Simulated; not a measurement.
Program: an electronic-structure code.

Input:

```yaml
crystal:
  periodic: [false, false, false]
  atoms:
    - { symbol: Al, position_ang: [0.388255, -0.14501, -0.09484] }
    - { symbol: Br, position_ang: [0.510835, -1.819209, -1.587563] }
    - { symbol: H, position_ang: [1.697983, 0.442768, 0.552895] }
    - { symbol: O, position_ang: [-1.170167, 0.411663, 0.262757] }
    - { symbol: H, position_ang: [-1.426906, 1.109787, 0.866651] }
basis:
  gaussian: { orbitals: def2-SVP }
hamiltonian:
  xc: pbe0
  dispersion: d4
neb:
  order_check: false
  images: 2
  f_tol: 0.03
  max_iterations: 8
  climbing: false
  final_atoms:
    - { symbol: Al, position_ang: [-0.09576263, 0.4337009, 0.38103242] }
    - { symbol: Br, position_ang: [2.29627396, -2.10566928, -1.68176727] }
    - { symbol: H, position_ang: [1.54063546, -1.15834077, -0.89991367] }
    - { symbol: O, position_ang: [-1.47415819, 1.2019488, 0.94477552] }
  initial_path: idpp
```

Run as:

```bash
$ dft run input.yaml --threads 2 --pin off --max-ram 3072MiB --backend cpu --events-out ev --progress --plain --runs-dir out
```

**Question.** Does this input run?

**Answer.** The input was rejected before any iteration.

```
Error: invalid value for `neb.final_atoms`: lists 4 atoms but crystal.atoms has 5 — the final endpoint must contain the same atoms in the same order
```

The PBE0-D4/def2-SVP path search behind this (5 atoms in its input) lasted 0.03 s of wall time on 2 threads of Intel Xeon Platinum 8259CL (Skylake/Cascade Lake). The host was shared with other jobs. The program was a development build.
